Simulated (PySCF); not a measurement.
SeF3, SMILES F[Se+](F)F, charge +1. Heavy atoms are numbered as in [Se+:1]([F:2])([F:3])[F:4].

Geometry: TPSSh-D3(BJ)/def2-SVP. The spin state was assumed, not searched. The isomer is the one that the SMILES or the coordinates give; other isomers of the formula were not compared.

All values below come from PySCF with r2SCAN/def2-TZVPD.

Mulliken values depend strongly on the basis, most of all with diffuse functions as here. ESP charges are fitted to the potential on shells at 1.4 to 2.0 van der Waals radii. Atomic charges (e), one atom of each kind:

```csv
atom,Mulliken,IAO,meta-Löwdin,ESP fit
Se1,1.47,2.03,1.95,1.14
F2,-0.16,-0.34,-0.32,-0.05
```
